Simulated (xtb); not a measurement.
xtb input (GFN1-xTB):

```bash
xtb mol.xyz --gfn 1 --sp --chrg 0 --uhf 1
```
mol.xyz:
```
6

Al    -0.15526539    -0.72569440    -0.28210757
C      0.39017292     1.03799155     0.41475884
H     -0.08535335     1.20433579     1.38767278
H      0.02484031     1.82089132    -0.25900463
H      1.46645436     1.16248934     0.53339726
H     -1.72852874    -0.98163855    -0.48322008
```

Output:

```
-----------------------------------------------------------
     |                   =====================                   |
     |                           x T B                           |
     |                   =====================                   |
     |                         S. Grimme                         |
     |          Mulliken Center for Theoretical Chemistry        |
     |                    University of Bonn                     |
      -----------------------------------------------------------

   xtb is free software: you can redistribute it and/or modify it under
   the terms of the GNU Lesser General Public License as published by
   the Free Software Foundation, either version 3 of the License, or
   (at your option) any later version.

   xtb is distributed in the hope that it will be useful,
   but WITHOUT ANY WARRANTY; without even the implied warranty of
   MERCHANTABILITY or FITNESS FOR A PARTICULAR PURPOSE.  See the
   GNU Lesser General Public License for more details.

   Cite this work as:
   * C. Bannwarth, E. Caldeweyher, S. Ehlert, A. Hansen, P. Pracht,
     J. Seibert, S. Spicher, S. Grimme, WIREs Comput. Mol. Sci., 2020, 11,
     e01493. DOI: 10.1002/wcms.1493

   for GFN2-xTB:
   * C. Bannwarth, S. Ehlert and S. Grimme., J. Chem. Theory Comput., 2019,
     15, 1652-1671. DOI: 10.1021/acs.jctc.8b01176
   for GFN1-xTB:
   * S. Grimme, C. Bannwarth, P. Shushkov, J. Chem. Theory Comput., 2017,
     13, 1989-2009. DOI: 10.1021/acs.jctc.7b00118
   for GFN0-xTB:
   * P. Pracht, E. Caldeweyher, S. Ehlert, S. Grimme, ChemRxiv, 2019, preprint.
     DOI: 10.26434/chemrxiv.8326202.v1
   for GFN-FF:
   * S. Spicher and S. Grimme, Angew. Chem. Int. Ed., 2020, 59, 15665-15673.
     DOI: 10.1002/anie.202004239

   for ALPB and GBSA implicit solvation:
   * S. Ehlert, M. Stahn, S. Spicher, S. Grimme, J. Chem. Theory Comput.,
     2021, 17, 4250-4261. DOI: 10.1021/acs.jctc.1c00471

   for ddCOSMO and CPCM-X implicit solvation:
   * M. Stahn, S. Ehlert, S. Grimme, J. Phys. Chem. A,
     2023, XX, XXXX-XXXX. DOI: 10.1021/acs.jpca.3c04382

   for DFT-D4:
   * E. Caldeweyher, C. Bannwarth and S. Grimme, J. Chem. Phys., 2017,
     147, 034112. DOI: 10.1063/1.4993215
   * E. Caldeweyher, S. Ehlert, A. Hansen, H. Neugebauer, S. Spicher,
     C. Bannwarth and S. Grimme, J. Chem. Phys., 2019, 150, 154122.
     DOI: 10.1063/1.5090222
   * E. Caldeweyher, J.-M. Mewes, S. Ehlert and S. Grimme, Phys. Chem. Chem. Phys.
     2020, 22, 8499-8512. DOI: 10.1039/D0CP00502A

   for sTDA-xTB:
   * S. Grimme and C. Bannwarth, J. Chem. Phys., 2016, 145, 054103.
     DOI: 10.1063/1.4959605

   in the mass-spec context:
   * V. Asgeirsson, C. Bauer and S. Grimme, Chem. Sci., 2017, 8, 4879.
     DOI: 10.1039/c7sc00601b
   * J. Koopman and S. Grimme, ACS Omega 2019, 4, 12, 15120-15133.
     DOI: 10.1021/acsomega.9b02011

   for metadynamics refer to:
   * S. Grimme, J. Chem. Theory Comput., 2019, 155, 2847-2862
     DOI: 10.1021/acs.jctc.9b00143

   for SPH calculations refer to:
   * S. Spicher and S. Grimme, J. Chem. Theory Comput., 2021, 17, 1701-1714
     DOI: 10.1021/acs.jctc.0c01306

   for ONIOM refer to:
   * C. Plett, A. Katbashev, S. Ehlert, S. Grimme, M. Bursch,
     Phys. Chem. Chem. Phys., 2023, 25, 17860-17868. DOI: 10.1039/D3CP02178E

   for DIPRO refer to:
   * J. Kohn, N. Gildemeister, S. Grimme, D. Fazzi, A. Hansen,
     J. Chem. Phys., 2023, just accepted.

   for PTB refer to:
   * S. Grimme, M. Mueller, A. Hansen, J. Chem. Phys., 2023, 158, 124111.
     DOI: 10.1063/5.0137838

   with help from (in alphabetical order)
   P. Atkinson, C. Bannwarth, F. Bohle, G. Brandenburg, E. Caldeweyher
   M. Checinski, S. Dohm, S. Ehlert, S. Ehrlich, I. Gerasimov, C. Hölzer
   A. Katbashev, J. Kohn, J. Koopman, C. Lavigne, S. Lehtola, F. März, M. Müller,
   F. Musil, H. Neugebauer, J. Pisarek, C. Plett, P. Pracht, F. Pultar,
   J. Seibert, P. Shushkov, S. Spicher, M. Stahn, M. Steiner, T. Strunk,
   J. Stückrath, T. Rose, and J. Unsleber

   ID    Z sym.   atoms
    1   13 Al     1
    2    6 C      2
    3    1 H      3-6

           -------------------------------------------------
          |                Calculation Setup                |
           -------------------------------------------------

           -------------------------------------------------
          |                 G F N 1 - x T B                 |
           -------------------------------------------------

        Reference                      10.1021/acs.jctc.7b00118
      * Hamiltonian:
        H0-scaling (s, p, d)           1.850000    2.250000    2.000000
        zeta-weighting                 0.000000
      * Dispersion:
        s8                             2.400000
        a1                             0.630000
        a2                             5.000000
        s9                             0.000000
      * Repulsion:
        kExp                           1.500000
        rExp                           1.000000
      * Coulomb:
        alpha                          2.000000
        third order                    atomic
        anisotropic                    false
      * Halogen bond correction:
        rad-scale                      1.300000
        damping                        0.440000

          ...................................................
          :                      SETUP                      :
          :.................................................:
          :  # basis functions                  22          :
          :  # atomic orbitals                  21          :
          :  # shells                           13          :
          :  # electrons                        11          :
          :  # halogen bonds                     0          :
          :  max. iterations                   250          :
          :  Hamiltonian                  GFN1-xTB          :
          :  restarted?                      false          :
          :  GBSA solvation                  false          :
          :  PC potential                    false          :
          :  electronic temp.          300.0000000     K    :
          :  accuracy                    1.0000000          :
          :  -> integral cutoff          0.2500000E+02      :
          :  -> integral neglect         0.1000000E-07      :
          :  -> SCF convergence          0.1000000E-05 Eh   :
          :  -> wf. convergence          0.2000000E-04 e    :
          :  Broyden damping             0.4000000          :
          :  net charge                          0          :
          :  unpaired electrons                  1          :
          ...................................................

 iter      E             dE          RMSdq      gap      omega  full diag
   1     -5.5082373 -0.550824E+01  0.626E+00    5.11       0.0  T
   2     -5.5258085 -0.175712E-01  0.406E+00    5.21       1.0  T
   3     -5.5260047 -0.196145E-03  0.507E-01    5.07       1.0  T
   4     -5.5264020 -0.397312E-03  0.139E-01    5.13       1.0  T
   5     -5.5264292 -0.272017E-04  0.130E-02    5.14       3.1  T
   6     -5.5264294 -0.235031E-06  0.656E-03    5.14       6.2  T
   7     -5.5264296 -0.148063E-06  0.345E-04    5.14     118.3  T
   8     -5.5264296 -0.309973E-09  0.103E-04    5.14     396.7  T
   9     -5.5264296 -0.167750E-10  0.414E-05    5.14     985.0  T

   *** convergence criteria satisfied after 9 iterations ***

         #    Occupation            Energy/Eh            Energy/eV
      -------------------------------------------------------------
         1        2.0000           -0.6112208             -16.6322
         2        2.0000           -0.5108261             -13.9003
         3        2.0000           -0.5052501             -13.7486
         4        2.0000           -0.5038585             -13.7107
         5        2.0000           -0.4185910             -11.3904
         6        1.0000           -0.3194044              -8.6914 (HOMO)
         7                         -0.1305174              -3.5516 (LUMO)
         8                         -0.1196887              -3.2569
         9                         -0.1046813              -2.8485
        10                         -0.0984253              -2.6783
        11                         -0.0734408              -1.9984
       ...                                ...                  ...
        21                          0.9517582              25.8987
      -------------------------------------------------------------
                  HL-Gap            0.1888870 Eh            5.1399 eV
             Fermi-level           -0.2969793 Eh           -8.0812 eV

 SCC (total)                   0 d,  0 h,  0 min,  0.003 sec
 SCC setup                      ...        0 min,  0.000 sec (  2.866%)
 Dispersion                     ...        0 min,  0.000 sec (  1.338%)
 classical contributions        ...        0 min,  0.000 sec (  0.572%)
 integral evaluation            ...        0 min,  0.001 sec ( 23.395%)
 iterations                     ...        0 min,  0.001 sec ( 36.923%)
 molecular gradient             ...        0 min,  0.001 sec ( 30.928%)
 printout                       ...        0 min,  0.000 sec (  3.677%)

         :::::::::::::::::::::::::::::::::::::::::::::::::::::
         ::                     SUMMARY                     ::
         :::::::::::::::::::::::::::::::::::::::::::::::::::::
         :: total energy              -5.468701011565 Eh    ::
         :: gradient norm              0.046949149450 Eh/a0 ::
         :: HOMO-LUMO gap              5.139877572868 eV    ::
         ::.................................................::
         :: SCC energy                -5.526429554324 Eh    ::
         :: -> electrostatic           0.005553087657 Eh    ::
         :: repulsion energy           0.058840188583 Eh    ::
         :: dispersion energy         -0.001111645824 Eh    ::
         :: halogen bond corr.         0.000000000000 Eh    ::
         :: add. restraining           0.000000000000 Eh    ::
         :: total charge              -0.000000000000 e     ::
         :::::::::::::::::::::::::::::::::::::::::::::::::::::

           -------------------------------------------------
          |                Property Printout                |
           -------------------------------------------------

    * Orbital Energies and Occupations

         #    Occupation            Energy/Eh            Energy/eV
      -------------------------------------------------------------
         1        2.0000           -0.6112208             -16.6322
         2        2.0000           -0.5108261             -13.9003
         3        2.0000           -0.5052501             -13.7486
         4        2.0000           -0.5038585             -13.7107
         5        2.0000           -0.4185910             -11.3904
         6        1.0000           -0.3194044              -8.6914 (HOMO)
         7                         -0.1305174              -3.5516 (LUMO)
         8                         -0.1196887              -3.2569
         9                         -0.1046813              -2.8485
        10                         -0.0984253              -2.6783
        11                         -0.0734408              -1.9984
        12                         -0.0719519              -1.9579
        13                         -0.0475948              -1.2951
        14                         -0.0258053              -0.7022
        15                          0.0881927               2.3998
        16                          0.0887957               2.4163
        17                          0.2455006               6.6804
       ...                                ...                  ...
        21                          0.9517582              25.8987
      -------------------------------------------------------------
Note: The following floating-point exceptions are signalling: IEEE_DENORMAL
normal termination of xtb
                  HL-Gap            0.1888870 Eh            5.1399 eV
             Fermi-level           -0.2969793 Eh           -8.0812 eV

  Mulliken/CM5 charges         n(s)   n(p)   n(d)
     1Al    0.26384  0.14587   1.648  0.902  0.186
     2C    -0.23058 -0.34378   1.027  3.204  0.000
     3H     0.05401  0.10783   0.946  0.000  0.000
     4H     0.05401  0.10783   0.946  0.000  0.000
     5H     0.04176  0.09523   0.958  0.000  0.000
     6H    -0.18303 -0.11298   1.183  0.000  0.000

Wiberg/Mayer (AO) data.
largest (>0.10) Wiberg bond orders for each atom

 ---------------------------------------------------------------------------
     #   Z sym  total        # sym  WBO       # sym  WBO       # sym  WBO
 ---------------------------------------------------------------------------
     1  13 Al   1.956 --     2 C    0.933     6 H    0.836
     2   6 C    3.822 --     5 H    0.940     1 Al   0.933     3 H    0.923
                             4 H    0.923     6 H    0.104
     3   1 H    0.996 --     2 C    0.923
     4   1 H    0.996 --     2 C    0.923
     5   1 H    1.000 --     2 C    0.940
     6   1 H    0.949 --     1 Al   0.836     2 C    0.104
 ---------------------------------------------------------------------------

Topologies differ in total number of bonds
Writing topology from bond orders to xtbtopo.mol

 dipole moment from electron density (au)
     X       Y       Z
   0.6804   0.0595   0.0678  total (Debye):    1.745

           -------------------------------------------------
          | TOTAL ENERGY               -5.468701011565 Eh   |
          | GRADIENT NORM               0.046949149450 Eh/α |
          | HOMO-LUMO GAP               5.139877572868 eV   |
           -------------------------------------------------

------------------------------------------------------------------------
------------------------------------------------------------------------
 total:
 SCF:
```
